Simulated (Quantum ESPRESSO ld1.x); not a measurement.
The numbers below are computed, except where a source is named.
Species: Cf80+. Configuration: [He] 2s2 2p5 3s2 3p6 3d1 (not the ground configuration). Level of theory: Dirac Kohn-Sham, B86b exchange with PBE correlation, spin-unpolarised, spherical densities, point nucleus; open shells fill j = l - 1/2 first (ld1.x of Quantum ESPRESSO 7.5).

Unscreened Slater integrals over Kohn-Sham orbitals (hartree). Large and small components are both included. Empty in this configuration: 3d5/2.

integral          value
F0(3d3/2,3d3/2)  7.9806
F2(3d3/2,3d3/2)  4.0853
F0(3d3/2,3p3/2)  7.1821
F2(3d3/2,3p3/2)  3.3177
G1(3d3/2,3p3/2)  3.2590
G3(3d3/2,3p3/2)  2.2217
F0(3d3/2,3p1/2)  7.7505
G1(3d3/2,3p1/2)  4.2158
F0(3d3/2,3s1/2)  7.4348
G2(3d3/2,3s1/2)  2.9245
F0(3d3/2,3d5/2)  7.8080
F2(3d3/2,3d5/2)  4.0246
G2(3d3/2,3d5/2)  3.8690
G4(3d3/2,3d5/2)  2.5072
F0(3p3/2,3p3/2)  6.7305
F2(3p3/2,3p3/2)  3.3078
F0(3p3/2,3p1/2)  7.1555
G2(3p3/2,3p1/2)  3.2129
F0(3p3/2,3s1/2)  6.9147
G1(3p3/2,3s1/2)  4.3983
F0(3p3/2,3d5/2)  7.0582
F2(3p3/2,3d5/2)  3.3434
G1(3p3/2,3d5/2)  3.3882
G3(3p3/2,3d5/2)  2.3127
F0(3p1/2,3p1/2)  7.7219
F0(3p1/2,3s1/2)  7.3938
G1(3p1/2,3s1/2)  4.4411
F0(3p1/2,3d5/2)  7.5916
G3(3p1/2,3d5/2)  2.7132
F0(3s1/2,3s1/2)  7.1395
F0(3s1/2,3d5/2)  7.2999
G2(3s1/2,3d5/2)  2.9922
F0(3d5/2,3d5/2)  7.6507
F2(3d5/2,3d5/2)  3.9819
F4(3d5/2,3d5/2)  2.5828

Timing: the run behind this took 0.65 s of wall time on one thread (processor not recorded).
